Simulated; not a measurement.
Values are calculated unless marked as measured or tabulated.
Species: Cm3+. Configuration: [Rn] 5f7.

Code: a radial shooting solver on a logarithmic mesh with Libxc functionals. Model: scalar-relativistic Kohn-Sham, B86b exchange with PBE correlation, spin-unpolarised, spherical densities, finite nucleus; Fermi nuclear charge, rms radius 5.8153 fm.

Energy parts (hartree):
| part | energy |
|---|---|
| total | -31199.6859 |
| kinetic | 37334.0985 |
| electron-nucleus | -79470.5308 |
| Hartree | 11447.6369 |
| exchange-correlation | -510.8905 |

Orbitals (lengths in bohr, moments of r in powers of bohr; r(max) is where P^2 peaks):
orbital  occ.  eigenvalue (hartree)      <r^2>    r(max)
1s          2             -4730.959  0.0002317  0.007510
2s          2             -900.1956   0.003441   0.04519
2p          6             -736.8624   0.003148   0.03909
3s          2             -231.1781    0.02204    0.1282
3p          6             -186.2760    0.02404    0.1321
3d         10             -149.7338    0.02009    0.1082
4s          2             -61.12351     0.1008    0.2849
4p          6             -46.47432     0.1189    0.3065
4d         10             -32.57522     0.1290    0.3092
4f         14             -18.16937     0.1249    0.2663
5s          2             -14.60654     0.4205    0.5854
5p          6              -9.97960     0.5377    0.6523
5d         10              -5.33255     0.7345    0.7311
6s          2              -2.93755      2.006     1.232
6p          6              -1.82559      3.053     1.478
5f          7              -1.12925      1.738    0.9162

The highest occupied level is 5f at -30.728 eV. For comparison, the ionisation energy in NIST's Atomic Spectra Database is 37.7 eV (semi-empirical). In exact Kohn-Sham theory the highest level is minus the ionisation energy, but local and semilocal functionals leave it too shallow, through self-interaction and a potential that decays too fast; potentials with the right tail come closer. Summed over all electrons, <r^2> = 50.28 bohr^2, which gives a Langevin (diamagnetic) susceptibility term of -39.8 x 10^-6 cm^3/mol. The electron density at the nucleus is 9.653e+06 e/bohr^3 (large components only).

Beside tabulated values, note that spin-unpolarised runs miss the spin-polarisation part of the exchange energy of open shells, and scalar-relativistic runs lack spin-orbit coupling.

The calculation behind this took 0.2 s of wall time on one thread (processor not recorded).
